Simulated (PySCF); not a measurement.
## The third ionisation energy along group 16

Calculated with PySCF 2.14 from differences of total energies of unrestricted determinants, without spin-orbit coupling. Values in eV. The last column holds reference values (NIST; (s) semi-empirical, (t) theoretical, else measured). Unmarked ones compare directly (S terms, centres of terms, or small fine structure); those marked * lie between the lowest fine-structure levels and include a spin-orbit shift.

| element | configurations | SCS-MP2 (valence) | CCSD (valence) | CCSD(T) (valence) | r2SCAN | ROHF | SCS-MP2 (valence and next inner shell) | reference |
| --- | --- | --- | --- | --- | --- | --- | --- | --- |
| O (x2c-QZVPPall, spin-free X2C) | [He] 2s2 2p2 → [He] 2s2 2p1 | 54.889 | 54.820 | 54.832 | 55.602 | 54.570 | 54.916 | 54.936 (s) * |
| S (x2c-QZVPPall, spin-free X2C) | [Ne] 3s2 3p2 → [Ne] 3s2 3p1 | 34.579 | 34.709 | 34.747 | 35.014 | 34.157 | 34.599 | 34.86 ± 0.04 (s) * |
| Se (x2c-QZVPPall, spin-free X2C) | [Ar] 3d10 4s2 4p2 → [Ar] 3d10 4s2 4p1 | 31.353 | 31.454 | 31.480 | 31.830 | 30.991 | 31.488 | 31.697 ± 0.019 * |
| Te (x2c-QZVPPall, spin-free X2C) | [Kr] 4d10 5s2 5p2 → [Kr] 4d10 5s2 5p1 | 27.266 | 27.358 | 27.381 | 27.685 | 26.946 | 27.444 | 27.84 ± 0.04 * |
| Po (x2c-QZVPPall, spin-free X2C) | [Xe] 4f14 5d10 6s2 6p2 → [Xe] 4f14 5d10 6s2 6p1 | 25.883 | n/a | n/a | 26.289 | 25.593 | 26.074 | 27.3 ± 0.7 (s) * |

For Po a determinant mixes LS terms or the coupling is close to jj, so these rows are model values.

"Valence" correlates the outer s and p shells and, in groups 3 to 12 and the f block, the outer d or f shell, open or full, or the next shell where the ion has no valence electron left; the wider scheme adds the next inner shell.
